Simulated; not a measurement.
`F[SiH]1[CH2][GeH2]1` + `N[SiH]([SiH3])[SeH]` → `[SiH3][SiH]1[CH2][GeH2]1` + `N[SiH](F)[SeH]`  (redistribution)

Program: an electronic-structure code. Geometries: PBE0-D4/def2-TZVP. ΔE: electronic, gas phase. CCSD(T)/CBS is the MP2 limit (def2-TZVPP, def2-QZVPP) plus CCSD(T) − MP2 in def2-TZVPP, frozen cores. Functionals use def2-TZVPP. For Ge, Se outer-core shells are correlated without core-valence functions, which leaves a few kJ/mol of doubt a bond. Scalar relativity is left out up to krypton. Each species was taken in one conformer, which may not be the lowest.

```tsv
level	ΔE (kcal/mol)
ωB97X-V	-10.4
PBE0	-10.7
HF/def2-TZVPP	-10.5
MP2/def2-TZVPP	-12.0
```

What does CCSD(T)/CBS give? (Best estimate.)

The calculation gave: -11.4 kcal/mol. The listed levels differ from it by 1.0, 0.7, 0.9, -0.6 kcal/mol.

Largest T1 diagnostic among the species: 0.013.

In def2-TZVPP, CCSD(T) changes the Hartree–Fock value by −1.1 kcal/mol (the triples alone add −0.3 kcal/mol) and MP2 changes it by −1.6 kcal/mol.

CCSD(T)/CBS has its own doubt, a few kJ/mol and more with outer-core shells, so smaller differences from it don't rank the levels.

Wall times of runs on species here (8 to 12 atoms): PBE0-D4/def2-TZVPP single point (4 runs), 2.6 to 4.5 s each; PBE0-D4/def2-TZVP vibrational analysis (2 runs), 99 s to 3.9 min each. They ran on 4 threads of Arm Neoverse V2 or Intel Xeon Platinum 8488C (where recorded). Some hosts were shared, and the program was a development build.
